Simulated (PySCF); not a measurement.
This PySCF input asks for the NMR shieldings of SMILES [C@@H](COC=O)([GeH3])[CH2][GeH3], C4H12Ge2O2; the geometry comes from GFN2-xTB.

```python
import basis_set_exchange as bse
import numpy as np
from pyscf import gto, dft
from pyscf.prop import nmr

atoms = """
O    -1.998769    2.765237    0.055273
C    -1.266773    2.158331    0.775908
O    -0.731088    0.974705    0.523265
C    -1.068629    0.365570   -0.725912
C    -0.350909   -0.965893   -0.740675
Ge   -0.703698   -1.842999    1.009129
C     1.135430   -0.785876   -1.015751
Ge    2.040883    0.650395   -0.005348
H    -0.931070    2.500504    1.769000
H    -2.155720    0.240629   -0.775612
H    -0.754111    1.022572   -1.545707
H    -0.790777   -1.583357   -1.532782
H    -2.136601   -1.661550    1.398158
H    -0.459418   -3.317762    0.883112
H     0.161128   -1.340736    2.112938
H     1.287824   -0.568506   -2.079301
H     1.659491   -1.724555   -0.814758
H     1.902017    0.570340    1.478412
H     1.647502    2.020436   -0.461580
H     3.508138    0.533196   -0.310804
"""
names = dict.fromkeys(["O", "C", "Ge", "H"], "pcSseg-1")
basis = {el: gto.basis.parse(bse.get_basis(n, elements=[el], fmt="nwchem")) for el, n in names.items()}
mol = gto.M(atom=atoms, basis=basis, charge=0, verbose=0)
mf = dft.RKS(mol, xc="PBE0")
mf.grids.level = 2
mf.grids.alignment = dft.numint.BLKSIZE   # the property module wants whole blocks of grid points
mf.conv_tol = 1e-9
mf.kernel()

calc = nmr.RKS(mf)   # GIAO
C = mf.mo_coeff
Co = C[:, mf.mo_occ > 0]
resp = mf.gen_response(singlet=True, hermi=2)
def vind(x):   # induced exchange potential for any number of trial vectors
    d = np.einsum("pi,xij,qj->xpq", C, 2 * x.reshape(-1, C.shape[1], Co.shape[1]), Co, optimize=True)
    return np.einsum("xpq,pi,qj->xij", resp(d - d.transpose(0, 2, 1)), C, Co, optimize=True).ravel()
mo1, _ = nmr.rhf.solve_mo1(calc, with_cphf=vind)
sigma = calc.kernel(mo1)
for i, s in enumerate(sigma):   # ppm
    print("%2d %-2s %9.2f" % (i, mol.atom_pure_symbol(i), np.trace(s) / 3))
```

Question: Give the expected output.

Answer: 
```
 0 O    -126.17
 1 C      21.96
 2 O     112.36
 3 C     115.39
 4 C     161.29
 5 Ge   1567.21
 6 C     171.82
 7 Ge   1573.89
 8 H      23.63
 9 H      27.41
10 H      27.52
11 H      29.52
12 H      28.35
13 H      28.28
14 H      27.75
15 H      30.09
16 H      30.32
17 H      27.66
18 H      28.39
19 H      28.32
```

These numbers come from an equivalent density-fitted implementation of the same equations, which agrees with the script to about 0.01 ppm for H and up to a few tenths of a ppm for heavy atoms, so last digits may differ.

Relativistic effects, spin–orbit coupling among them, are left out; they matter for Ge and for the light atoms bonded to it.

Size and cost of the density-fitted run: 244 basis functions, 75 s wall time on 1 thread of an Arm Neoverse V1, shared host; peak memory 1.1 GiB.
